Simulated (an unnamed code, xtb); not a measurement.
Two structures of H7NSiSn

Structure X is a singlet given by its coordinates and structure Y is a singlet given by its coordinates. Both are isolated molecules in the gas phase, relaxed with B3LYP-D3(BJ)/def2-SVP.

X (Å):

```yaml
atoms:
  - { symbol: N, position_ang: [0.2184, 0.1455, 1.6256] }
  - { symbol: Si, position_ang: [1.6785, 0.5127, 0.6393] }
  - { symbol: Sn, position_ang: [-1.8526, 0.2730, 0.3055] }
  - { symbol: H, position_ang: [-1.4574, -1.4262, -0.1296] }
  - { symbol: H, position_ang: [0.1068, 0.7638, 2.4314] }
  - { symbol: H, position_ang: [2.9018, 0.3742, 1.4884] }
  - { symbol: H, position_ang: [-0.7748, 0.8799, -1.0010] }
  - { symbol: H, position_ang: [1.5543, 1.9183, 0.1878] }
  - { symbol: H, position_ang: [0.2069, -0.8127, 1.9818] }
  - { symbol: H, position_ang: [1.7234, -0.4671, -0.4684] }
```

Close contacts (Å): N1–Si2 1.80, N1–Sn3 2.46, N1–H5 1.02, N1–H9 1.02, Si2–H6 1.50, Si2–H8 1.48, Si2–H10 1.48, Sn3–H4 1.80, Sn3–H7 1.80.

Y (Å):

```xyz
10

N    -2.0178    0.8415    0.9724
Si    1.3051    1.3283    1.6868
Sn   -0.3322    2.0620   -0.3186
H    -2.4748    1.4171    1.6819
H    -2.7451    0.4543    0.3688
H    -1.5568    0.0645    1.4510
H    -0.0282    0.4548   -1.0612
H     2.6971    0.9763    1.2555
H     1.4502    2.3436    2.7835
H     0.7554    0.0978    2.3701
```

Close contacts (Å): N1–Sn3 2.45, Si2–Sn3 2.69, N1–H4 1.02, N1–H5 1.02, N1–H6 1.02, Si2–H8 1.50, Si2–H9 1.50, Si2–H10 1.51, Sn3–H7 1.80.

Problem. Which of the two would you expect CCSD(T)/def2-TZVP electronic energies to favour?

Solution. Too close to call at this level: CCSD(T)/def2-TZVP gives E(Y) − E(X) = +0.019 eV.

Level by level:

| level | geometry | E(Y) − E(X) (eV) | departure from the last row (eV) | job, with rough time for the two |
| --- | --- | --- | --- | --- |
| GFN2-xTB | GFN2-xTB | +0.804 | +0.785 | optimisation |
| HF/STO-3G | GFN2-xTB | −0.133 | −0.152 | single point, 1.3 s |
| r2SCAN-D4/def2-SVP | GFN2-xTB | −0.137 | −0.156 | single point, 3.6 s |
| B3LYP-D3(BJ)/def2-SVP | B3LYP-D3(BJ)/def2-SVP | −0.064 | −0.083 | optimisation, 2.1 min |
| HF/def2-TZVP | B3LYP-D3(BJ)/def2-SVP | +0.151 | +0.132 | part of the CCSD(T) run |
| MP2/def2-TZVP | B3LYP-D3(BJ)/def2-SVP | +0.042 | +0.023 | part of the CCSD(T) run |
| CCSD(T)/def2-TZVP | B3LYP-D3(BJ)/def2-SVP | +0.019 |  | single point, 98 s |

The largest departure from CCSD(T)/def2-TZVP is that of GFN2-xTB, 0.785 eV.

With harmonic frequencies from B3LYP-D3(BJ)/def2-SVP (ideal gas, rigid rotor, one conformer each, 298.15 K, 1 atm): on the last row, ΔE + ΔZPE = +0.095, ΔH = +0.120, ΔG = +0.064 eV.

The correlated steps freeze 10 core orbitals; the filled d shell of Sn is correlated, in a basis made for valence electrons. Atoms past krypton carry core potentials in the def2 sets, other sets are all-electron and non-relativistic, and no spin–orbit term is included. Programs: unnamed code, xtb 6.7.1; the last row on 2 threads of Intel(R) Xeon(R) Platinum 8375C CPU @ 2.90GHz (Ice Lake) on a shared host.
